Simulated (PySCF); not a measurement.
Screening by computed properties: pick the candidate that meets the target.

Each SMILES stands for a single optimised conformer of the isolated species, non-relativistic unless stated. Electronic properties by PySCF.

The conformers computed, where there is a choice (atom-mapped SMILES and torsion angles):
- `[F:1][C:2]([F:3])([F:4])[CH2:5][O:6][C@@:7]1([F:8])[C@@H:9]2[CH2:10][C@H:11]12`: F1–C2–C5–O6 -159°, C2–C5–O6–C7 -72°, C5–O6–C7–F8 -56°
- `[CH3:1][C@@H:2]([S:3][SiH3:4])[C:5](=[O:6])[CH2:7][SiH3:8]`: C1–C2–S3–Si4 77°, C1–C2–C5–O6 -67°, C2–C5–C7–Si8 -91°
- `[CH3:1][S:2][C@@H:3]([SiH3:4])[SiH2:5][C:6]([CH3:7])=[O:8]`: C1–S2–C3–Si4 -57°, S2–C3–Si5–C6 -96°, C3–Si5–C6–C7 -141°

The conformers of `C=CO[Si@](O)([SiH3])C(N)=O` aren't listed.

(1) Wanted: HOMO energy below -7.2 eV (PBE0/pcSseg-1) and HOMO–LUMO gap below 8 eV (PBE0/pcSseg-1), at GFN2-xTB geometries. Which candidate meets both?
A. `FC(F)(F)CO[C@@]1(F)[C@@H]2C[C@@H]21`
B. `C[C@@H](S[SiH3])C(=O)C[SiH3]`
C. `C=CO[Si@](O)([SiH3])C(N)=O`
D. `O=C([SiH2][C@H]([SiH3])SC)C`
E. `[H]/N=C1\Cc2cnccc21`

## Answers

(1) E. Computed values:
| species | HOMO energy | HOMO–LUMO gap |
| --- | --- | --- |
| FC(F)(F)CO[C@@]1(F)[C@@H]2C[C@@H]21 | -8.10 eV | 9.77 eV |
| [H]/N=C1\Cc2cnccc21 | -7.49 eV | 5.68 eV |
| C=CO[Si@](O)([SiH3])C(N)=O | -6.98 eV | 6.32 eV |
| C[C@@H](S[SiH3])C(=O)C[SiH3] | -6.80 eV | 5.49 eV |
| O=C([SiH2][C@H]([SiH3])SC)C | -6.11 eV | 4.77 eV |

Cost: 5 timed runs behind this (PBE0/pcSseg-1 NMR shielding; inputs of 15 to 20 atoms) needed 31 s to 1.8 min of wall time each (median 77 s), on one thread of various Arm Neoverse and Intel Xeon processors. The hosts were shared with other jobs, which can slow a run.
